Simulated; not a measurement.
Values are calculated unless marked as measured or tabulated.
Ionisation ladder of thulium, from Tm44+ to Tm65+. Each ion is in the ground configuration listed by NIST, and IE = E(next ion) - E(this ion). Code: a radial shooting solver on a logarithmic mesh with Libxc functionals. Model: Dirac Kohn-Sham, PBE, spin-unpolarised, spherical densities, finite nucleus; open shells fill j = l - 1/2 first; Fermi nuclear charge, rms radius 5.2256 fm.

species,configuration,E (hartree),"IE, Delta-SCF (eV)",-e(HOMO) (eV),HOMO,<r> HOMO (bohr),"IE, NIST (eV)",kind,error (eV)
Tm44+,[Ar] 3d7,-12117.2840,3653.4,3593.3,3d5/2,0.190,3653,theory,+0.4
Tm45+,[Ar] 3d6,-11983.0244,3774.5,3713.7,3d5/2,0.189,3775,theory,-0.5
Tm46+,[Ar] 3d5,-11844.3139,3897.0,3835.5,3d5/2,0.187,3895,theory,+2.0
Tm47+,[Ar] 3d4,-11701.1008,4076.9,4013.6,3d3/2,0.182,4075,theory,+1.9
Tm48+,[Ar] 3d3,-11551.2788,4204.4,4140.4,3d3/2,0.180,4199,theory,+5.4
Tm49+,[Ar] 3d2,-11396.7693,4333.3,4268.6,3d3/2,0.179,4335,theory,-1.7
Tm50+,[Ar] 3d1,-11237.5224,4463.6,4398.2,3d3/2,0.177,4461,theory,+2.6
Tm51+,[Ar],-11073.4898,4820.5,4764.0,3p3/2,0.204,4812,theory,+8.5
Tm52+,[Ne] 3s2 3p5,-10896.3385,4934.0,4877.2,3p3/2,0.203,4922,theory,+12.0
Tm53+,[Ne] 3s2 3p4,-10715.0166,5048.0,4990.9,3p3/2,0.202,5044,theory,+4.0
Tm54+,[Ne] 3s2 3p3,-10529.5077,5162.2,5105.0,3p3/2,0.201,5157,theory,+5.2
Tm55+,[Ne] 3s2 3p2,-10339.8005,5544.7,5484.2,3p1/2,0.190,5527,theory,+17.7
Tm56+,[Ne] 3s2 3p1,-10136.0350,5665.8,5605.3,3p1/2,0.189,5656,theory,+9.8
Tm57+,[Ne] 3s2,-9927.8201,5923.8,5867.9,3s1/2,0.200,5901,theory,+22.8
Tm58+,[Ne] 3s1,-9710.1249,6035.9,5979.7,3s1/2,0.199,6023,theory,+12.9
Tm59+,[Ne],-9488.3093,13373.3,13219.0,2p3/2,0.0758,13347,theory,+26.3
Tm60+,[He] 2s2 2p5,-8996.8500,13683.1,13527.9,2p3/2,0.0753,13651,theory,+32.1
Tm61+,[He] 2s2 2p4,-8494.0047,13994.6,13838.6,2p3/2,0.0748,13988,theory,+6.6
Tm62+,[He] 2s2 2p3,-7979.7113,14307.4,14150.9,2p3/2,0.0744,14300,theory,+7.4
Tm63+,[He] 2s2 2p2,-7453.9225,15714.5,15541.3,2p1/2,0.0671,15663,theory,+51.5
Tm64+,[He] 2s2 2p1,-6876.4265,16060.8,15887.7,2p1/2,0.0667,16036,theory,+24.8
Tm65+,[He] 2s2,-6286.2019,16563.0,16424.8,2s1/2,0.0805,16510,theory,+53.0

Reference values: NIST Atomic Spectra Database (exp. = measured, semi-emp. = semi-empirical, theory = theoretical value adopted there). The ionisation energy per charge of the ion left behind rises most, in proportion, at Tm59+ ([Ne]), from 102.30 to 222.89 eV. Spin polarisation and multiplet splitting are left out, so open shells lie too high by an amount that depends on their filling.

Beside tabulated values, note that spin-unpolarised runs miss the spin-polarisation part of the exchange energy of open shells.

Run times: 23 timed runs behind this took 0.02 to 0.08 s of wall time each (median 0.06 s), on one thread (processor not recorded).
